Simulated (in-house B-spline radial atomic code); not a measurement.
Fm VIII (Fm7+): [Xe] 4f14 (5d3/2)3 (5d5/2)6 5f8 6s2 6p6 (with a hole in an inner shell)

Computed with a B-spline radial code for spherical atoms: Dirac-Hartree-Fock, average of the jj configuration, Fermi nucleus of rms radius 5.88517 fm.

Z_r = [3n² - l(l+1)]/(2<r>); Z_e = n√(-2ε); the last column is Slater's effective charge. Values are occupation-weighted means over j. An effective charge above Z reflects the relativistic contraction of the inner shells.

| shell | electrons | ε (eV) | <r> (bohr) | Z_r | Z_e | Slater |
| --- | --- | --- | --- | --- | --- | --- |
| 1s | 2 | -143150 | 0.01201 | 124.95 | 102.57 | 99.70 |
| 2s | 2 | -27925 | 0.04946 | 121.30 | 90.61 | 95.85 |
| 2p | 6 | -23089 | 0.04713 | 106.09 | 82.39 | 95.85 |
| 3s | 2 | -7413.6 | 0.1293 | 104.41 | 70.03 | 88.75 |
| 3p | 6 | -6058.9 | 0.1344 | 93.02 | 63.31 | 88.75 |
| 3d | 10 | -4775.6 | 0.1248 | 84.17 | 56.20 | 78.85 |
| 4s | 2 | -2112.9 | 0.2789 | 86.04 | 49.85 | 72.25 |
| 4p | 6 | -1658.7 | 0.301 | 76.41 | 44.17 | 72.25 |
| 4d | 10 | -1176.6 | 0.314 | 66.87 | 37.20 | 60.85 |
| 4f | 14 | -725.26 | 0.3043 | 59.14 | 29.20 | 49.45 |
| 5s | 2 | -590.41 | 0.5683 | 65.98 | 32.94 | 42.35 |
| 5p | 6 | -438.68 | 0.6351 | 57.47 | 28.39 | 42.35 |
| 5d | 9 | -268.32 | 0.7342 | 46.99 | 22.20 | 29.20 |
| 6s | 2 | -171.88 | 1.184 | 45.61 | 21.33 | 16.30 |
| 6p | 6 | -125.91 | 1.38 | 38.40 | 18.25 | 16.30 |
| 5f | 8 | -119.46 | 0.932 | 33.80 | 14.82 | 20.55 |

The least bound orbital is 6p3/2 at -118.7 eV, and it is also the most diffuse (<r> = 1.437 bohr). The part-filled 5d shell lies below the filled 6p shell in orbital energy.

For the 1s electron the small component carries 15.5 % of the norm, the zero-frequency Breit interaction raises the level by 687.8 eV, self-energy by 496.5 eV, and vacuum polarisation lowers it by 141.1 eV.

Time and hardware: the calculation behind this took 2.4 s of wall time on one thread (processor not recorded).
